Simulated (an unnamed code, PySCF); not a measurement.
Spin gap between two states, R1 and P1; the higher of the two is an excited state, each structure at its B3LYP-D3(BJ)/def2-SVP stationary point, reached from a drawn start (curvature not checked). Both are planar cyclooctatetraene: the singlet R1 is the bond-alternating D4h form, known as the saddle of ring inversion, not the lower tub-shaped minimum, and the triplet P1 has equal bonds (D8h). The gaps are measured from this planar singlet.
R1, C8H8 (SMILES C1=C\C=C/C=C\C=C/1) (charge 0, multiplicity 1, Z-matrix in Å and degrees):
```
C
C 1 1.3476
H 1 1.0952 2 113.70
H 2 1.0952 1 113.70 3 0.00
C 2 1.4750 4 111.30 1 180.00
C 5 1.3476 2 135.00 4 180.00
H 5 1.0952 6 113.70 2 180.00
H 6 1.0952 5 113.70 7 0.00
C 1 1.4750 3 111.30 2 180.00
C 9 1.3476 1 135.00 3 180.00
H 10 1.0952 9 113.70 1 180.00
H 9 1.0952 10 113.70 11 0.00
C 10 1.4750 11 111.30 9 180.00
C 13 1.3476 10 135.00 11 180.00
H 14 1.0952 13 113.70 10 180.00
H 13 1.0952 14 113.70 15 0.00
```
P1, C8H8 (SMILES C1=C\C=C/C=C\C=C/1) (charge 0, multiplicity 3, Z-matrix in Å and degrees):
```
C
H 1 1.0950
C 1 1.4060 2 112.50
H 3 1.0950 1 112.50 2 0.00
C 1 1.4060 2 112.50 3 180.00
H 5 1.0950 1 112.50 2 0.00
C 5 1.4060 6 112.50 1 180.00
H 7 1.0950 5 112.50 6 0.00
C 7 1.4060 8 112.50 5 180.00
H 9 1.0950 7 112.50 8 0.00
C 9 1.4060 10 112.50 7 180.00
H 11 1.0950 9 112.50 10 0.00
C 11 1.4060 12 112.50 9 180.00
H 13 1.0950 11 112.50 12 0.00
C 3 1.4060 4 112.50 1 180.00
H 15 1.0950 3 112.50 4 0.00
```

P less R. No zero-point or thermal terms; singlets are restricted closed shells; open shells are unrestricted.

Correlated levels freeze the cores. CBS(a, b) extrapolates the correlation energy as X⁻³ and adds the Hartree–Fock energy of set b.

Codes used: unnamed code (Gaussian basis) for Hartree–Fock, density functionals and correlated methods; PySCF for the D3/D4 terms. All values are computed, each at the level named.

Task: Predict the spin gap from MP2/CBS(cc-pVTZ, cc-pVQZ) + ΔCCSD(T)/cc-pVDZ.

Result: 13.1 kcal/mol

Task: Give the spin gap at the level HF/cc-pVTZ.

Result: 10.6 kcal/mol

Task: Give the spin gap at the level PBE-D3(BJ)/def2-TZVPP.

Result: 2.4 kcal/mol

The unnamed code is a first-principles code.
